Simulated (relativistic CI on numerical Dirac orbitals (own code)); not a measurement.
**One change at a time: Es40+**

Base calculation: Dirac-Coulomb-Breit CI, KLI orbitals optimised for each configuration, a model potential for QED, unscaled Slater integrals.

Configurations in the expansion (outside the closed core [Ar] 3d10): 4s2 4p6 4d10 4f13, 4s2 4p6 4d9 4f14, 4s2 4p6 4d10 4f12 5s, 4s2 4p6 4d10 4f11 5s2, 4s2 4p6 4d10 4f12 5p, 4s2 4p5 4d10 4f14, 4s2 4p6 4d10 4f11 5s 5p, 4s2 4p6 4d10 4f12 5d, 4s2 4p6 4d10 4f11 5p2, 4s2 4p6 4d10 4f11 5s 5d, 4s2 4p6 4d9 4f13 5s, 4s2 4p6 4d9 4f12 5s2, 4s 4p6 4d10 4f14, 4s2 4p6 4d10 4f11 5p 5d, 4s2 4p6 4d10 4f12 5f, 4s2 4p6 4d8 4f14 5s, 4s2 4p6 4d9 4f12 5s 5p, 4s2 4p6 4d9 4f13 5p, 4s2 4p6 4d10 4f12 6s, 4s2 4p6 4d10 4f11 5d2, 4s2 4p6 4d10 4f12 5g, 4s2 4p6 4d8 4f14 5p, 4s2 4p6 4d9 4f12 5p2, 4s2 4p6 4d10 4f12 6p, 4s2 4p6 4d8 4f13 5s2, 4s2 4p6 4d9 4f13 5d, 4s2 4p5 4d10 4f12 5s2, 4s2 4p6 4d10 4f12 6d, 4s2 4p6 4d8 4f14 5d, 4s2 4p5 4d10 4f13 5s, 4s2 4p5 4d9 4f14 5s, 4s2 4p6 4d10 4f12 7s, 4s2 4p6 4d9 4f13 6s, 4p6 4d10 4f14 5s. Levels of other configurations are missing.

Variants: (1) P86 correlation estimate; (2) QED terms removed; (3) only the first 3 configurations. Shifts of the energy above 4s2 4p6 4d10 4f13 2F°_7/2, in cm⁻¹, for the lowest level and the first level of each name with at least 55 % of one term (blank where a level changes its place among those of its configuration and J or its character, or is not in the variant):

```
                       Level     Base    Δ(1)    Δ(2)   Δ(3)
   4s2 4p6 4d10 4f13 2F°_7/2        0       0       0      0
   4s2 4p6 4d10 4f13 2F°_5/2   147610       0    -504    -60
4s2 4p6 4d10 4f12 5s 4H_13/2  2124417  +12361  -11973  +1636
4s2 4p6 4d10 4f12 5s 2H_11/2  2138749  +12361  -11942  +2027
 4s2 4p6 4d10 4f12 5s 4F_9/2  2140810  +12361  -11956  +3428
 4s2 4p6 4d10 4f12 5s 4H_9/2  2272304  +12361  -12463  +2197
4s2 4p6 4d10 4f12 5s 4H_11/2  2272657  +12360  -12453  +1429
 4s2 4p6 4d10 4f12 5s 4F_7/2  2286417  +12361  -12469  +3410
 4s2 4p6 4d10 4f12 5s 4F_5/2  2296194  +12362  -12453  +3522
 4s2 4p6 4d10 4f12 5s 4P_5/2  2340440  +12362  -12459  +4772
4s2 4p6 4d10 4f12 5s 2I_13/2  2355225  +12361  -12444  +1937
4s2 4p6 4d10 4f12 5s 2I_11/2  2356072  +12362  -12442  +2660
 4s2 4p6 4d10 4f12 5s 4P_3/2  2371439  +12363  -12456  +5856
 4s2 4p6 4d10 4f12 5s 2P_1/2  2381831  +12363  -12432  +5652
```

At this charge energies of transitions that change n are usually good to better than 1 %, and those within a shell (Δn = 0) to a few per cent.

Ionisation energy from the two ground configurations alone: base 1895.11 eV; P86 correlation estimate 1897.43 eV. The NIST ASD value (theoretical) is 1780 eV. The gap of more than 2 % comes from missing correlation, or from a tabulated value that is itself an estimate.

LS names give the leading component of a level, which can be under half, so a name can repeat, a term be missing and a line seem to break the LS rules.

Run times: 4 timed runs behind this took 0.19 to 25 s of wall time each, on one thread (processor not recorded).
